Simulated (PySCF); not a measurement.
C₃H₉Ge, charge +1, singlet, at a GFN2-xTB geometry (a state made from the parent by changing its charge); DF-B3LYP/def2-SVP (PySCF).

The PySCF input:
```python
from pyscf import gto, scf, dft

mol = gto.Mole()
mol.atom = '''
    C     2.241800    0.954680   -0.308670
    C     1.599127   -0.226629    0.250934
    C     0.605944   -0.205210    1.205475
    Ge   -1.028865   -0.151902   -0.237076
    H     3.306002    0.916959   -0.053050
    H     1.822143    1.886685    0.064948
    H     2.221968    0.929467   -1.401742
    H     1.938715   -1.186243   -0.129798
    H     0.389883   -1.119179    1.751627
    H     0.442966    0.715367    1.761174
    H    -0.862391   -1.330120   -1.141726
    H    -0.874145    1.177371   -0.905959
    H    -2.142680   -0.266485    0.754517
'''
mol.basis = 'def2-svp'
mol.charge = 1
mol.spin = 0
mol.verbose = 4
mol.build()

mf = dft.RKS(mol)
mf.xc = 'b3lyp'
mf = mf.density_fit(auxbasis='def2-universal-jkfit')
mf.kernel()
mf.analyze()
```

The log (banner, timings and long lists left out):

```
PySCF version 2.14.0

[INPUT] verbose = 4
[INPUT] num. atoms = 13
[INPUT] num. electrons = 58
[INPUT] charge = 1
[INPUT] spin (= nelec alpha-beta = 2S) = 0
[INPUT] symmetry False subgroup None
[INPUT] Mole.unit = angstrom
[INPUT] Symbol           X                Y                Z      unit          X                Y                Z       unit  Magmom
[INPUT]  1 C      2.241800000000   0.954680000000  -0.308670000000 AA    4.236388026050   1.804083736600  -0.583301762869 Bohr   0.0
[INPUT]  2 C      1.599127000000  -0.226629000000   0.250934000000 AA    3.021912068397  -0.428266741884   0.474196535342 Bohr   0.0
[INPUT]  3 C      0.605944000000  -0.205210000000   1.205475000000 AA    1.145068206823  -0.387790698022   2.278017600010 Bohr   0.0
[INPUT]  4 Ge    -1.028865000000  -0.151902000000  -0.237076000000 AA   -1.944273069151  -0.287053177774  -0.448008710707 Bohr   0.0
[INPUT]  5 H      3.306002000000   0.916959000000  -0.053050000000 AA    6.247438347264   1.732801377455  -0.100249970908 Bohr   0.0
[INPUT]  6 H      1.822143000000   1.886685000000   0.064948000000 AA    3.443351229793   3.565317933325   0.122733932338 Bohr   0.0
[INPUT]  7 H      2.221968000000   0.929467000000  -1.401742000000 AA    4.198910977548   1.756438071821  -2.648908477300 Bohr   0.0
[INPUT]  8 H      1.938715000000  -1.186243000000  -0.129798000000 AA    3.663640383586  -2.241674387182  -0.245282671516 Bohr   0.0
[INPUT]  9 H      0.389883000000  -1.119179000000   1.751627000000 AA    0.736772090624  -2.114941794365   3.310095302394 Bohr   0.0
[INPUT] 10 H      0.442966000000   0.715367000000   1.761174000000 AA    0.837084422494   1.351847708552   3.328136517705 Bohr   0.0
[INPUT] 11 H     -0.862391000000  -1.330120000000  -1.141726000000 AA   -1.629682802290  -2.513562512806  -2.157549449295 Bohr   0.0
[INPUT] 12 H     -0.874145000000   1.177371000000  -0.905959000000 AA   -1.651894643158   2.224908737005  -1.712014390085 Bohr   0.0
[INPUT] 13 H     -2.142680000000  -0.266485000000   0.754517000000 AA   -4.049078372583  -0.503583666305   1.425830486328 Bohr   0.0

nuclear repulsion = 262.186952518108
number of shells = 57
number of NR pGTOs = 209
number of NR cGTOs = 119
basis = def2-svp
ecp = {}

******** <class 'pyscf.df.df_jk.DFRKS'> ********
method = DFRKS
initial guess = minao
damping factor = 0
level_shift factor = 0
DIIS = <class 'pyscf.scf.diis.CDIIS'>
diis_start_cycle = 1
diis_space = 8
diis_damp = 0
SCF conv_tol = 1e-09
SCF conv_tol_grad = None
SCF max_cycles = 50
direct_scf = False
XC library pyscf.dft.libxc version 7.1.2
    S. Lehtola, C. Steigemann, M. J. T. Oliveira, and M. A. L. Marques,  SoftwareX 7, 1–5 (2018)
XC functionals = b3lyp
    P. J. Stephens, F. J. Devlin, C. F. Chabalowski, and M. J. Frisch,  J. Phys. Chem. 98, 11623 (1994)
radial grids:
    Treutler-Ahlrichs [JCP 102, 346 (1995); DOI:10.1063/1.469408] (M4) radial grids

becke partition: Becke, JCP 88, 2547 (1988); DOI:10.1063/1.454033
pruning grids: <function nwchem_prune>
grids dens level: 3
symmetrized grids: False
atomic radii adjust function: <function treutler_atomic_radii_adjust>
small_rho_cutoff = 0
Set gradient conv threshold to 3.16228e-05
Initial guess from minao.
tot grids = 151272
******** <class 'pyscf.df.df.DF'> ********
auxbasis = def2-universal-jkfit
init E= -2195.8974550707
  HOMO = -0.349490827612582  LUMO = -0.136534052021644  gap/eV = 5.79485
cycle= 1 E= -2196.09592342677  delta_E= -0.198  |g|=  0.5  |ddm|= 3.39
  HOMO = -0.529382104750988  LUMO = -0.311995929651002  gap/eV = 5.91538
cycle= 2 E= -2196.0873358667  delta_E= 0.00859  |g|= 0.576  |ddm|= 0.92
  HOMO = -0.530582432352962  LUMO = -0.292149144879644  gap/eV = 6.48810
cycle= 3 E= -2196.13623092229  delta_E= -0.0489  |g|= 0.0152  |ddm|= 0.444
  HOMO = -0.526712908385659  LUMO = -0.288076756452193  gap/eV = 6.49362
cycle= 4 E= -2196.13627566772  delta_E= -4.47e-05  |g|= 0.00835  |ddm|= 0.0288
  HOMO = -0.527967959209767  LUMO = -0.288850271356675  gap/eV = 6.50672
cycle= 5 E= -2196.13629390242  delta_E= -1.82e-05  |g|= 0.00414  |ddm|= 0.0133
  HOMO = -0.52776541198089  LUMO = -0.288937710579071  gap/eV = 6.49883
cycle= 6 E= -2196.13629833403  delta_E= -4.43e-06  |g|= 0.00063  |ddm|= 0.00405
  HOMO = -0.527720224082456  LUMO = -0.288841783582866  gap/eV = 6.50021
cycle= 7 E= -2196.13629842423  delta_E= -9.02e-08  |g|= 0.000247  |ddm|= 0.000737
  HOMO = -0.527750129926848  LUMO = -0.2888808053144  gap/eV = 6.49997
cycle= 8 E= -2196.13629844164  delta_E= -1.74e-08  |g|= 4.42e-05  |ddm|= 0.000282
  HOMO = -0.527749733331161  LUMO = -0.288878816951637  gap/eV = 6.50001
cycle= 9 E= -2196.13629844225  delta_E= -6.03e-10  |g|= 1.23e-05  |ddm|= 5.87e-05
  HOMO = -0.527749655140619  LUMO = -0.288879549098851  gap/eV = 6.49999
Extra cycle  E= -2196.13629844223  delta_E= 1.5e-11  |g|= 1.44e-05  |ddm|= 2.55e-05
converged SCF energy = -2196.13629844223
**** SCF Summaries ****
Total Energy =                       -2196.136298442232146
Nuclear Repulsion Energy =             262.186952518107660
One-electron Energy =                -3562.101567443797649
Two-electron Energy =                 1103.778316483457729
Two-electron Coulomb Energy =         1202.201531822160860
DFT Exchange-Correlation Energy =      -98.423215338703159
HOMO-LUMO gap [eV] =                     6.499986664140875
**** MO energy ****
MO #1   energy= -398.915620720937  occ= 2
MO #2   energy= -49.9824422702319  occ= 2
MO #3   energy= -44.5181849592063  occ= 2
MO #4   energy= -44.5154491339512  occ= 2
MO #5   energy= -44.5153892602247  occ= 2
MO #6   energy= -10.4647941975325  occ= 2
MO #7   energy= -10.4122331391997  occ= 2
MO #8   energy= -10.3832524744609  occ= 2
MO #9   energy= -6.43105221438037  occ= 2
MO #10  energy= -4.60967018849828  occ= 2
MO #11  energy= -4.60177135595344  occ= 2
MO #12  energy= -4.60166102499995  occ= 2
MO #13  energy= -1.43115550097892  occ= 2
MO #14  energy= -1.42786753608945  occ= 2
MO #15  energy= -1.42754458902207  occ= 2
MO #16  energy= -1.42276546534877  occ= 2
MO #17  energy= -1.42247943203165  occ= 2
MO #18  energy= -1.02846639876467  occ= 2
MO #19  energy= -0.909560967990939 occ= 2
MO #20  energy= -0.784624212195099 occ= 2
MO #21  energy= -0.751131406197739 occ= 2
MO #22  energy= -0.69713673487494  occ= 2
MO #23  energy= -0.651753547454236 occ= 2
MO #24  energy= -0.621539125194638 occ= 2
MO #25  energy= -0.5871785486967   occ= 2
MO #26  energy= -0.575275980717966 occ= 2
MO #27  energy= -0.545835663350113 occ= 2
MO #28  energy= -0.543178746164573 occ= 2
MO #29  energy= -0.527749655140619 occ= 2
MO #30  energy= -0.288879549098851 occ= 0
MO #31  energy= -0.180370648213594 occ= 0
MO #32  energy= -0.1350426434772   occ= 0
MO #33  energy= -0.112585349281249 occ= 0
MO #34  energy= -0.10325667262929  occ= 0
MO #35  energy= -0.0950511989081138 occ= 0
MO #36  energy= -0.081402227194062 occ= 0
MO #37  energy= -0.058667294269068 occ= 0
 ** Mulliken pop on meta-lowdin orthogonal AOs  **
 ** Mulliken pop  **
 ** Mulliken atomic charges  **
charge of    0C =     -0.30104
charge of    1C =      0.15196
charge of    2C =     -0.27072
charge of    3Ge =      0.50506
charge of    4H =      0.17640
charge of    5H =      0.13159
charge of    6H =      0.15563
charge of    7H =      0.15267
charge of    8H =      0.16061
charge of    9H =      0.15484
charge of   10H =     -0.01164
charge of   11H =     -0.01581
charge of   12H =      0.01045

WARN: System has nonzero charge 1; the dipole moment is origin-dependent.
Location of origin: [0. 0. 0.]

Dipole moment(X, Y, Z, Debye):  2.65177, -0.05032,  0.55111
```
